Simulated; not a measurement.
Results of a calculation; reference values are marked as such.
Cr3+, 21 electrons, occupied as [Ne] 3s2 3p4 3d3 4s2 (not the ground configuration). Level of theory: scalar-relativistic Kohn-Sham, AM05, spin-polarised, spherical densities, finite nucleus; open shells are filled with parallel spins first; Fermi nuclear charge, rms radius 3.6452 fm (a radial shooting solver on a logarithmic mesh with Libxc functionals).

Local quantities along the radius. ELF = 1/(1 + alpha^2) is the electron localisation function; alpha = (tau - tau_W)/tau_unif compares the Pauli kinetic energy density with that of the uniform gas (summed over spins). tau is taken from the large components.

r (bohr)	ELF	alpha
0.003088	1.000	0.01516
0.004021	1.000	0.01582
0.005195	1.000	0.01686
0.006764	1.000	0.01852
0.008808	1.000	0.02105
0.01138	0.999	0.02486
0.01481	0.999	0.03116
0.01929	0.998	0.04193
0.02492	0.996	0.06095
0.03245	0.990	0.1002
0.04225	0.966	0.1884
0.05458	0.865	0.3948
0.07107	0.559	0.8888
0.09254	0.289	1.569
0.1195	0.318	1.464
0.1557	0.600	0.8168
0.2027	0.807	0.4898
0.2618	0.827	0.4570
0.3409	0.574	0.8622
0.4439	0.182	2.116
0.5734	0.352	1.356
0.7467	0.743	0.5875
0.9722	0.741	0.5918
1.256	0.421	1.174
1.635	0.174	2.179
2.129	0.461	1.082
2.751	0.899	0.3358
3.582	0.978	0.1504
4.664	0.985	0.1250
6.025	0.964	0.1937

On this mesh the ELF has minima near r = 0.11, 0.44, 1.6 bohr, which separate the shells, and maxima near 0.23 (0.84), 0.85 (0.78), 4.7 (0.98).

Timing: the run behind this took 0.2 s of wall time on one thread of Arm Neoverse N1. The host was shared with other jobs.
